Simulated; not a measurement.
A geometry optimisation was started from the structure below. Si(Me)Cl3, multiplicity 3.

```xyz
8

C     -1.0636    -0.2069     0.0251
Si     0.8088     0.1578    -0.0136
Cl     1.7384    -1.0228    -1.4326
Cl     1.1263     2.1229    -0.5156
Cl     1.6804    -0.2351     1.7899
H     -1.2115    -1.2325     0.2919
H     -1.5540     0.3939     0.7470
H     -1.5248     0.0227    -0.8922
```
Charge 0, spin multiplicity 3.

The numbers are results of PBE/def2-TZVP, unrestricted, not measurements.

After 23 energy evaluations the energy has fallen by 280.2 kJ/mol and it ends as separated CH3 + Cl3Si (closest contact Cl3···H8 3.9 Å), SMILES Cl[Si](Cl)Cl.[CH3]. Against the intended bonding: No longer counted as bonds: C1–Si2 (1.91 → 4.23 Å). The end point (C3v): shallow minimum of a very loose contact (lowest mode 24 cm⁻¹).

Final geometry:
```xyz
8

C     -1.8210    -0.3672     0.0578
Si     2.3195     0.4648    -0.0733
Cl     1.8716    -0.9915    -1.4659
Cl     1.2781     2.1931    -0.5087
Cl     1.8181    -0.1968     1.8166
H     -1.6043    -1.3980     0.3268
H     -1.9494     0.3819     0.8349
H     -1.9126    -0.0864    -0.9884
```

At this level the state lies 378.3 kJ/mol above the end found at multiplicity 1. At the end point <S²> = 2.01. Which piece holds the spin is not read from the run. Distances between the pieces and their soft modes are only loosely converged. Bonds are judged by distance (1.2 times the sum of covalent radii, 1.32 for bridging hydrogen, 1.5 where pieces are held stiffly; atoms across a flat four-ring of two O, N, S or halogen bridges, and doubly bridged s-block atoms, are not joined).

The first relaxation and Hessian took around 12 core-minutes (rough).
